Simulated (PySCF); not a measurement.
Cartesian coordinates (Å):
```xyz
6

C      1.2742    -0.2206    -0.1165
Si    -0.5150     0.0200    -0.0147
H      2.3167    -0.0515     0.1009
H     -0.8820     1.4109    -0.4012
H     -1.0022    -0.2317     1.3702
H     -1.1918    -0.9272    -0.9387
```
Charge 0, spin multiplicity 3.

### Question
Give the highest occupied spin orbital, total energy and dipole moment at the level PySCF with PBE0-D3(BJ)/def2-TZVP.

### Answer

The highest occupied spin orbital is -7.25 eV, the total energy comes out as -8971.94 eV and the dipole moment comes out as 0.54 D.
